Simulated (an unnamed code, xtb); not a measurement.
PBE against B3LYP (VWN5) for [H8NSi3]+, multiplicity 1. Each level is taken at its own relaxed geometries (xtb for GFN2-xTB; the unnamed code for the rest; where no basis is named, def2-TZVP; DFT functionals carry a dispersion term only where D3 is named).

The structure compared is the lowest at B3LYP (VWN5) among those that both levels reach and that pass the checks made (modes over 15 cm⁻¹, clear bonding, no singlet with degenerate open orbitals and, where defined, T1 under 0.022 for singlets or 0.03 for open shells and <S²> within 0.1 of the pure value). Its geometry at B3LYP (VWN5):

```xyz
12

Si    -1.6033     0.9284     0.0148
N     -0.1837     0.1063     0.0017
Si    -0.1284    -1.7142     0.1396
Si     1.4205     0.9660    -0.1517
H     -1.5951     2.3897    -0.0988
H     -2.8650     0.1930     0.1407
H      0.5214    -2.1970    -1.0894
H     -1.5361    -2.1377     0.2497
H      0.6554    -2.0083     1.3499
H      2.1796     0.6343     1.0647
H      1.0852     2.3983    -0.2469
H      2.0495     0.4415    -1.3744
```
Charge +1, spin multiplicity 1.

```csv
quantity,GFN2-xTB,PBE,B3LYP (VWN5),PBE − B3LYP (VWN5)
[NH2+]=[Si]([SiH3])[SiH3] (C2v) above [SiH2]=[N+]([SiH3])[SiH3] (C2v) (kcal/mol),-,-1.2,6.2,-7.3
shortest N–Si bond (Å),1.666,1.652,1.640,+0.012
longest N–Si bond (Å),1.836,1.832,1.827,+0.005
mean Si–H bond (Å),1.457,1.485,1.471,+0.014
highest mode (cm⁻¹),2395,2280,2353,-73
harmonic zero-point energy (kcal/mol),43.24,44.84,46.56,-1.72
```

Rows whose sign PBE reverses: [NH2+]=[Si]([SiH3])[SiH3] (C2v) above [SiH2]=[N+]([SiH3])[SiH3] (C2v).

A dash: that level gave no like point that passes the checks.

Energy differences are electronic, without zero-point terms. The ab initio and DFT runs are restricted. Only some starts were tried; other isomers or loose complexes may lie lower. Modes are matched by rank, not by symmetry. 

B3LYP (VWN5) is itself an approximate functional, so these are differences between two approximations. Differences are taken before rounding.
Bonds are judged by distance (1.2 times the sum of covalent radii, 1.32 for bridging hydrogen, 1.5 where pieces are held stiffly; atoms across a flat four-ring of two O, N, S or halogen bridges, and doubly bridged s-block atoms, are not joined).
